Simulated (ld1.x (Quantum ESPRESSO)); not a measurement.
**Bi (Z = 83): TM pseudisation with PBEsol, scalar-relativistic reference atom.**

ld1.x (Quantum ESPRESSO) 7.5 was run on this input:

```
&input
   title='Bi', zed=83., rel=1, dft='PBESOL', iswitch=3,
   config='[Xe] 4f14 5d10 6s2 6p1',
   nld=3, rlderiv=2.55, eminld=-5.0, emaxld=5.0, deld=0.02
 /
 &inputp
   pseudotype=2, tm=.true., lloc=2,
   nlcc=.false.,
   file_pseudopw='Bi.UPF', file_wfcaegen='ae.wfc', file_wfcncgen='nc.wfc', file_beta='beta', file_chi='chi'
 /
3
6S  1  0   2.00   0.00  1.95  1.95  0.0
6P  2  1   1.00   0.00  2.35  2.35  0.0
5D  3  2  10.00   0.00  1.30  1.30  0.0
 &test
   configts(1)='5d10 6s2 6p1'
 /
```

Command:

```bash
ld1.x < Bi.in > Bi.out
```

Output (shortened: banner, matrices, multipoles, cross overlaps and the repeated all-electron block are left out):

```
Program LD1 v.7.5
     --------------------------- All-electron run ----------------------------

     Bi
     scalar relativistic calculation

     atomic number is 83.00
     dft =PBESOL   lsd =0 sic =0 latt =0  beta=0.20 tr2=1.0E-14
     Exchange-correlation= PBESOL
                           (   1   4  10   8   0   0   0)
     mesh =1283 r(mesh) = 100.09897 a.u. xmin = -7.00 dx = 0.01250
     1 Ry =  13.60569312 eV, c = 137.03599908

     n l     nl                  e(Ry)          e(Ha)          e(eV)
     1 0     1S 1( 2.00)     -6664.5392     -3332.2696    -90675.6754
     2 0     2S 1( 2.00)     -1198.5127      -599.2563    -16306.5956
     2 1     2P 1( 6.00)     -1025.2949      -512.6474    -13949.8471
     3 0     3S 1( 2.00)      -290.2781      -145.1390     -3949.4341
     3 1     3P 1( 6.00)      -240.8077      -120.4039     -3276.3561
     4 0     4S 1( 2.00)       -67.5995       -33.7998      -919.7383
     4 1     4P 1( 6.00)       -51.3939       -25.6969      -699.2496
     3 2     3D 1(10.00)      -191.1697       -95.5848     -2600.9957
     5 0     5S 1( 2.00)       -12.8927        -6.4464      -175.4146
     5 1     5P 1( 6.00)        -8.3365        -4.1682      -113.4235
     4 2     4D 1(10.00)       -32.8928       -16.4464      -447.5287
     4 3     4F 1(14.00)       -12.5160        -6.2580      -170.2883
     5 2     5D 1(10.00)        -3.2743        -1.6371       -44.5487
     6 0     6S 1( 2.00)        -2.2642        -1.1321       -30.8065
     6 1     6P 1( 1.00)        -1.4135        -0.7067       -19.2314

     final scf error:  4.1E-15 reached in  20 iterations

     Etot =  -43048.434196 Ry,  -21524.217098 Ha, -585703.785098 eV

     Ekin =   48845.415522 Ry,   24422.707761 Ha,  664575.734062 eV
     Encl = -107534.951148 Ry,  -53767.475574 Ha,-1463087.545316 eV
     Eh   =   16417.854704 Ry,    8208.927352 Ha,  223376.292836 eV
     Exc  =    -776.753274 Ry,    -388.376637 Ha,  -10568.266680 eV

     normalization and overlap integrals

     s(1S/1S) =  1.000000  <r> =   0.0158  <r2> =    0.0003  r(max) =   0.0096
     s(2S/2S) =  1.000000  <r> =   0.0665  <r2> =    0.0052  r(max) =   0.0561
     s(2P/2P) =  1.000000  <r> =   0.0606  <r2> =    0.0045  r(max) =   0.0471
     s(3S/3S) =  1.000000  <r> =   0.1716  <r2> =    0.0337  r(max) =   0.1582
     s(3P/3P) =  1.000000  <r> =   0.1738  <r2> =    0.0350  r(max) =   0.1582
     s(4S/4S) =  1.000000  <r> =   0.3771  <r2> =    0.1604  r(max) =   0.3565
     s(4P/4P) =  1.000000  <r> =   0.4027  <r2> =    0.1842  r(max) =   0.3748
     s(3D/3D) =  1.000000  <r> =   0.1575  <r2> =    0.0290  r(max) =   0.1295
     s(5S/5S) =  1.000000  <r> =   0.8305  <r2> =    0.7724  r(max) =   0.7739
     s(5P/5P) =  1.000000  <r> =   0.9477  <r2> =    1.0121  r(max) =   0.8553
     s(4D/4D) =  1.000000  <r> =   0.4226  <r2> =    0.2060  r(max) =   0.3795
     s(4F/4F) =  1.000000  <r> =   0.4410  <r2> =    0.2322  r(max) =   0.3434
     s(5D/5D) =  1.000000  <r> =   1.2264  <r2> =    1.7357  r(max) =   1.0316
     s(6S/6S) =  1.000000  <r> =   2.0638  <r2> =    4.7732  r(max) =   1.8334
     s(6P/6P) =  1.000000  <r> =   2.6076  <r2> =    7.6522  r(max) =   2.2675

     ------------------------ End of All-electron run ------------------------

     --------------------- Generating NC pseudopotential ---------------------

      Generating local pot.: lloc=2, matching radius rcloc =   1.3000

      Wfc   6S  rcut= 1.927  Using Troullier-Martins method

      Wfc   6P  rcut= 2.354  Using Troullier-Martins method

     ------------------- End of pseudopotential generation -------------------

     Computing logarithmic derivative in   2.55341
     Message from routine run_pseudo:
     Warning: convergence not achieved
     Computing logarithmic derivative in   2.55341
     Computing the partial wave expansion
     R is outside the sphere for l=    0 j= 0.00
     R is outside the sphere for l=    1 j= 0.00
       no projector for channel:   2

     ---------------------- Testing the pseudopotential ----------------------

     Bi
     scalar relativistic calculation

     atomic number is 83.00   valence charge is 15.00
     dft =PBESOL   lsd =0 sic =0 latt =0  beta=0.20 tr2=1.0E-14
     mesh =1283 r(mesh) = 100.09897 xmin = -7.00 dx = 0.01250

     n l     nl             e AE (Ry)        e PS (Ry)    De AE-PS (Ry)
     3 2     5D   1(10.00)       -3.27427       -3.27430        0.00002
     1 0     6S   1( 2.00)       -2.26423       -2.26424        0.00001
     2 1     6P   1( 1.00)       -1.41348       -1.41349        0.00000

     eps = 1.4E-10  iter =201

     Etot =  -43048.434196 Ry,  -21524.217098 Ha, -585703.785098 eV
     Etotps =  -139.447172 Ry,     -69.723586 Ha,   -1897.275423 eV

     Ekin =      79.283601 Ry,      39.641801 Ha,    1078.708347 eV
     Encl =    -312.440043 Ry,    -156.220022 Ha,   -4250.963349 eV
     Ehrt =     105.311691 Ry,      52.655845 Ha,    1432.838549 eV
     Ecxc =     -14.848712 Ry,      -7.424356 Ha,    -202.027016 eV
     Epseu=       3.246292 Ry,       1.623146 Ha,      44.168048 eV

     ---------------------- End of pseudopotential test ----------------------
```

Note: ghost states, extra bound levels that the all-electron valence spectrum of the same l lacks: s at -109.9 eV, p at -38.1 eV. A true bound ghost makes a file unfit for plane-wave use.

Generation and configuration tests took about 4.4 s on one core of a shared server CPU.

Transferability test of the new file with ld1.x, input:

```
&input
   title='Bi', zed=83., rel=1, dft='PBESOL', iswitch=2,
   config='[Xe] 4f14 5d10 6s2 6p1'
 /
 &test
   file_pseudo='Bi.UPF', nconf=8,
   configts(1)='5d10 6s2 6p1',
   configts(2)='5d10 6s2 6p3',
   configts(3)='5d10 6s2 6p2',
   configts(4)='5d10 6s2 6p0',
   configts(5)='5d10 6s1 6p0',
   configts(6)='5d9 6s2 6p3',
   configts(7)='5d10 6s2 6p3.3',
   configts(8)='5d10 6s2 6p2.5'
 /
```

```bash
ld1.x < Bi.test.in > Bi.test.out
```

Pseudopotential blocks of its output, shortened (energy terms left out; the distinct warnings before each block abridged to one line each):

```
     Warning: convergence not achieved
     ---------------------- Testing the pseudopotential ----------------------

     n l     nl             e AE (Ry)        e PS (Ry)    De AE-PS (Ry)
     3 2     5D   1(10.00)       -3.27427       -3.27430        0.00002
     1 0     6S   1( 2.00)       -2.26423       -2.26424        0.00001
     2 1     6P   1( 1.00)       -1.41348       -1.41349        0.00000

     eps = 1.1E-10  iter =201

     Etot =  -43048.434196 Ry,  -21524.217098 Ha, -585703.785100 eV
     Etotps =  -139.447172 Ry,     -69.723586 Ha,   -1897.275423 eV

     ---------------------- End of pseudopotential test ----------------------

          Warning: convergence not achieved
     ---------------------- Testing the pseudopotential ----------------------

     n l     nl             e AE (Ry)        e PS (Ry)    De AE-PS (Ry)
     3 2     5D   1(10.00)       -1.98891       -1.99023        0.00132
     1 0     6S   1( 2.00)       -1.06829       -1.06698       -0.00131
     2 1     6P   1( 3.00)       -0.33788       -0.33668       -0.00120

     eps = 4.2E-10  iter =201

     Etot =  -43050.142242 Ry,  -21525.071121 Ha, -585727.024246 eV
     Etotps =  -141.154700 Ry,     -70.577350 Ha,   -1920.507534 eV
     dEtot_ae =      -1.708046 Ry
     dEtot_ps =      -1.707529 Ry,   Delta E=      -0.000517 Ry

     ---------------------- End of pseudopotential test ----------------------

          Warning: convergence not achieved
     ---------------------- Testing the pseudopotential ----------------------

     n l     nl             e AE (Ry)        e PS (Ry)    De AE-PS (Ry)
     3 2     5D   1(10.00)       -2.58642       -2.58827        0.00185
     1 0     6S   1( 2.00)       -1.63122       -1.63057       -0.00065
     2 1     6P   1( 2.00)       -0.84393       -0.84323       -0.00070

     eps = 1.2E-10  iter =201

     Etot =  -43049.558003 Ry,  -21524.779002 Ha, -585719.075275 eV
     Etotps =  -140.571211 Ry,     -70.285606 Ha,   -1912.568763 eV
     dEtot_ae =      -1.123807 Ry
     dEtot_ps =      -1.124040 Ry,   Delta E=       0.000233 Ry

     ---------------------- End of pseudopotential test ----------------------

          Warning: convergence not achieved
     ---------------------- Testing the pseudopotential ----------------------

     n l     nl             e AE (Ry)        e PS (Ry)    De AE-PS (Ry)
     3 2     5D   1(10.00)       -4.03087       -4.02460       -0.00627  !
     1 0     6S   1( 2.00)       -2.94625       -2.94556       -0.00069
     2 1     6P   1( 0.00)       -2.02801       -2.02746       -0.00055

     eps = 1.0E-11  iter =201

     Etot =  -43046.717493 Ry,  -21523.358746 Ha, -585680.428159 eV
     Etotps =  -137.729716 Ry,     -68.864858 Ha,   -1873.908255 eV
     dEtot_ae =       1.716704 Ry
     dEtot_ps =       1.717455 Ry,   Delta E=      -0.000752 Ry

     ---------------------- End of pseudopotential test ----------------------

          Warning: convergence not achieved
     Warning: n=2, l=1 expected 0 nodes, found 1
     ---------------------- Testing the pseudopotential ----------------------

     n l     nl             e AE (Ry)        e PS (Ry)    De AE-PS (Ry)
     3 2     5D   1(10.00)       -4.96013       -4.94861       -0.01152  !
     1 0     6S   1( 1.00)       -3.74638       -3.74399       -0.00239
     2 1     6P   1( 0.00)       -2.74699       -2.74699        0.00000

     eps = 1.6E-09  iter =201

     Etot =  -43043.374908 Ry,  -21521.687454 Ha, -585634.949970 eV
     Etotps =  -134.387248 Ry,     -67.193624 Ha,   -1828.431661 eV
     dEtot_ae =       5.059289 Ry
     dEtot_ps =       5.059923 Ry,   Delta E=      -0.000634 Ry

     ---------------------- End of pseudopotential test ----------------------

          Warning: convergence not achieved
     ---------------------- Testing the pseudopotential ----------------------

     n l     nl             e AE (Ry)        e PS (Ry)    De AE-PS (Ry)
     3 2     5D   1( 9.00)       -2.93266       -2.96433        0.03167  !
     1 0     6S   1( 2.00)       -1.79644       -1.79917        0.00274
     2 1     6P   1( 3.00)       -0.94550       -0.94295       -0.00255

     eps = 6.5E-10  iter =201

     Etot =  -43047.693862 Ry,  -21523.846931 Ha, -585693.712342 eV
     Etotps =  -138.689084 Ry,     -69.344542 Ha,   -1886.961111 eV
     dEtot_ae =       0.740334 Ry
     dEtot_ps =       0.758088 Ry,   Delta E=      -0.017754 Ry

     ---------------------- End of pseudopotential test ----------------------

          Warning: convergence not achieved
     ---------------------- Testing the pseudopotential ----------------------

     n l     nl             e AE (Ry)        e PS (Ry)    De AE-PS (Ry)
     3 2     5D   1(10.00)       -1.83311       -1.83419        0.00108
     1 0     6S   1( 2.00)       -0.91871       -0.91738       -0.00133
     2 1     6P   1( 3.30)       -0.20324       -0.20209       -0.00115

     eps = 3.6E-10  iter =201

     Etot =  -43050.223120 Ry,  -21525.111560 Ha, -585728.124650 eV
     Etotps =  -141.235272 Ry,     -70.617636 Ha,   -1921.603763 eV
     dEtot_ae =      -1.788924 Ry
     dEtot_ps =      -1.788100 Ry,   Delta E=      -0.000824 Ry

     ---------------------- End of pseudopotential test ----------------------

          Warning: convergence not achieved
     ---------------------- Testing the pseudopotential ----------------------

     n l     nl             e AE (Ry)        e PS (Ry)    De AE-PS (Ry)
     3 2     5D   1(10.00)       -2.27438       -2.27611        0.00173
     1 0     6S   1( 2.00)       -1.33907       -1.33801       -0.00106
     2 1     6P   1( 2.50)       -0.58131       -0.58026       -0.00104

     eps = 3.7E-10  iter =201

     Etot =  -43049.913437 Ry,  -21524.956718 Ha, -585723.911193 eV
     Etotps =  -140.926367 Ry,     -70.463183 Ha,   -1917.400899 eV
     dEtot_ae =      -1.479241 Ry
     dEtot_ps =      -1.479195 Ry,   Delta E=      -0.000045 Ry

     ---------------------- End of pseudopotential test ----------------------
```
